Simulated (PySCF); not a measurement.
Constitutional and geometric isomers with formula C2H4S2. All species are isolated molecules in the gas phase. One relaxed conformer stands for each flexible species; it need not be the lowest. Strings in code marks are SMILES.

The four lowest singlet excitations (Tamm–Dancoff). Method: PBE-D3(BJ)/def2-TZVP (PySCF). Excitations are Tamm–Dancoff values on a coarser integration grid. The basis has no diffuse functions, so Rydberg states are missing or too high.

| state | energy (eV) | wavelength (nm) | oscillator strength |
|---|---|---|---|
| S1 | 2.53 | 490 | 0.000 |
| S2 | 4.57 | 271 | 0.140 |
| S3 | 4.70 | 264 | 0.082 |
| S4 | 5.47 | 227 | 0.000 |

Problem. Identify which member gives these states.
A. `CC(=S)S` (S–C–S–H torsion 0°)
B. `S/C=C/S` (H–S–C–C torsion 180°, C–C–S–H torsion 0°)
C. `CSC=S` (C–S–C–S torsion 180°)
D. `C=C(S)S` (S–C–S–H torsion 0°, S–C–S–H torsion 180°)

Solution. C, `CSC=S` (C–S–C–S torsion 180°)
